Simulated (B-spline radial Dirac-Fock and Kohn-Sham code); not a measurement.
**Fm: non-radiative channels of the N4 vacancy**

System: atomic fermium, 1s2 2s2 2p6 3s2 3p6 3d10 4s2 4p6 4d10 4f14 5s2 5p6 5d10 5f12 6s2 6p6 7s2.

Input file task.json (cfg lists n, l and occupation; rrms is the nuclear radius in fm):

```json
{"items": [{
  "Z": 100,
  "q": 0,
  "cfg": [[1, 0, 2], [2, 0, 2], [2, 1, 6], [3, 0, 2], [3, 1, 6], [3, 2, 10], [4, 0, 2], [4, 1, 6], [4, 2, 10], [4, 3, 14], [5, 0, 2], [5, 1, 6], [5, 2, 10], [5, 3, 12], [6, 0, 2], [6, 1, 6], [7, 0, 2]],
  "A": 257,
  "rrms": 5.8852,
  "do": ["binding", "quiet", "decay"],
  "holes": ["K", "L1", "L2", "L3", "M1", "M2", "M3", "M4", "M5", "N1", "N2", "N3", "N4", "N5", "N6", "N7"]
}]}
```

Command: `python xray_run.py task.json out`

Method: independent-particle rates on relativistic LDA orbitals of the hole state (multipoles up to L = 3, Coulomb Auger matrix elements, transition energies from Dirac-Fock). Computed with an atomic code on a B-spline grid. Kinetic energies are configuration averages from the vacuum level; the two-hole energies are estimated from single-hole states.

| transition | kinetic energy (eV) | width (meV) | share (%) |
| --- | --- | --- | --- |
| N4-N6O2 | – | 782 | 12.5 |
| N4-N6O3 | – | 873 | 14.0 |
| N4-N6O4 | – | 877 | 14.0 |
| N4-N6O5 | – | 909 | 14.5 |
| N4-N7O4 | – | 923 | 14.8 |
| N4-N6P1 | – | 166 | 2.6 |
| N4-N6P2 | – | 127 | 2.0 |
| N4-N6P3 | – | 112 | 1.8 |
| N4-O3O4 | 618.3 | 123 | 2.0 |
| N4-O4O5 | 756.7 | 159 | 2.5 |

A dash stands for an energy that rests on an unreliable hole state.

Coster-Kronig rates are the weakest part of this model and often come out 1.5 to 2.5 times too large. The listed channels hold 81 % of the non-radiative rate. Summed by principal shells, of 6.26 eV in all: NNO 78.1 %, NOO 13.4 %, NNP 7.3 %, NOP 0.9 %, NNQ 0.3 %.
